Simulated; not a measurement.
Reactions of `CO[SiH2]S[SiH3]`.

Calculated with an electronic-structure code (gas phase, PBE0-D4/def2-TZVP geometries, no zero-point term in ΔE). CCSD(T)/CBS is the MP2 limit (def2-TZVPP, def2-QZVPP) plus CCSD(T) − MP2 in def2-TZVPP, frozen cores. This one scheme is used for every species. Functionals use def2-TZVPP. No spin–orbit coupling; open shells (•) take unrestricted orbitals. def2 core potentials past Kr. For Br, Ga, Ge, In outer-core shells are correlated without core-valence functions, which leaves a few kJ/mol of doubt a bond. Scalar relativity is left out up to krypton. Each species was taken in one conformer, which may not be the lowest.

```json
{"reaction": "`CO[SiH2]S[SiH3]` + H₂ → SiH₄ + `CO[SiH2]S`", "MP2/CBS(def2) (kJ/mol)": "60", "r2SCAN-D4 (kJ/mol)": "52", "HF/CBS(def2) (kJ/mol)": "18", "B2PLYP (kJ/mol)": "38"}
{"reaction": "`CO[SiH2]S[SiH3]` + `C[O][Ga]([OH])[Br]` → `C[O][Ga]([Br])[O][SiH3]` + `CO[SiH2]S`", "MP2/CBS(def2) (kJ/mol)": "-24", "r2SCAN-D4 (kJ/mol)": "-25", "HF/CBS(def2) (kJ/mol)": "-59", "B2PLYP (kJ/mol)": "-36"}
{"reaction": "`CO[SiH2]S[SiH3]` + `O[SiH3]` → `CO[SiH2]O[SiH3]` + `[SiH3]S`", "MP2/CBS(def2) (kJ/mol)": "-48", "r2SCAN-D4 (kJ/mol)": "-50", "HF/CBS(def2) (kJ/mol)": "-83", "B2PLYP (kJ/mol)": "-60"}
{"reaction": "`CO[SiH2]S[SiH3]` + `F[SiH2]C[SiH3]` → `F[SiH]([SiH3])C[SiH3]` + `CO[SiH2]S`", "MP2/CBS(def2) (kJ/mol)": "87", "r2SCAN-D4 (kJ/mol)": "72", "HF/CBS(def2) (kJ/mol)": "81", "B2PLYP (kJ/mol)": "74"}
{"reaction": "`CO[SiH2]S[SiH3]` + `C#CCO` → `C#CCOC` + `O[SiH2]S[SiH3]`", "MP2/CBS(def2) (kJ/mol)": "-16", "r2SCAN-D4 (kJ/mol)": "-15", "HF/CBS(def2) (kJ/mol)": "-13", "B2PLYP (kJ/mol)": "-15"}
{"reaction": "`CO[SiH2]S[SiH3]` + `CC(=O)O` → `CO[SiH2]OC(C)=O` + `[SiH3]S`", "MP2/CBS(def2) (kJ/mol)": "-18", "r2SCAN-D4 (kJ/mol)": "-18", "HF/CBS(def2) (kJ/mol)": "-44", "B2PLYP (kJ/mol)": "-28"}
{"reaction": "`CO[SiH2]S[SiH3]` → `CO[SiH2][S]`• + `[SiH3]`•", "MP2/CBS(def2) (kJ/mol)": "406", "r2SCAN-D4 (kJ/mol)": "360", "HF/CBS(def2) (kJ/mol)": "263", "B2PLYP (kJ/mol)": "359"}
{"reaction": "`CO[SiH2]S[SiH3]` → `C[SiH](O)S[SiH3]`", "MP2/CBS(def2) (kJ/mol)": "-114", "r2SCAN-D4 (kJ/mol)": "-108", "HF/CBS(def2) (kJ/mol)": "-92", "B2PLYP (kJ/mol)": "-103"}
{"reaction": "`CO[SiH2]S[SiH3]` + `[Cl][GeH3]` → `[CH3][GeH2][Cl]` + `O[SiH2]S[SiH3]`", "MP2/CBS(def2) (kJ/mol)": "-105", "r2SCAN-D4 (kJ/mol)": "-93", "HF/CBS(def2) (kJ/mol)": "-82", "B2PLYP (kJ/mol)": "-93"}
{"reaction": "`CO[SiH2]S[SiH3]` + `[OH][In]([OH])[OH]` → `[OH][In]([OH])[O][SiH3]` + `CO[SiH2]S`", "MP2/CBS(def2) (kJ/mol)": "-27", "r2SCAN-D4 (kJ/mol)": "-27", "HF/CBS(def2) (kJ/mol)": "-61", "B2PLYP (kJ/mol)": "-37"}
```

**Question.** Give the CCSD(T)/CBS values in the same order. (Estimate.)

**Answer.** The calculation gave: 49, -29, -53, 76, -14, -23, 385, -107, -97, -32 kJ/mol.

Largest T1 diagnostic: 0.017, for `[OH][In]([OH])[OH]`.

Wall times of runs on species here (2 to 15 atoms): PBE0-D4/def2-TZVPP single point (23 runs), 0.05 to 11 s each on 2 to 4 threads, plus one NVIDIA H100 GPU for 3 of the runs; CCSD(T)/def2-QZVPP single point (6 runs), 0.15 to 18 s each on 2 threads, plus one NVIDIA H100 GPU for 3 of the runs; CCSD(T)/def2-TZVPP single point (23 runs), 0.1 s to 5 min each on 2 to 4 threads, plus one NVIDIA H100 GPU for 6 of the runs; PBE0-D4/def2-TZVP vibrational analysis (18 runs), 0.15 s to 9.2 min each on 2 to 4 threads, plus one NVIDIA H100 GPU for 2 of the runs. They ran on various AMD EPYC, Arm Neoverse and Intel Xeon processors (where recorded). Some hosts and some GPUs were shared, and the program was a development build.
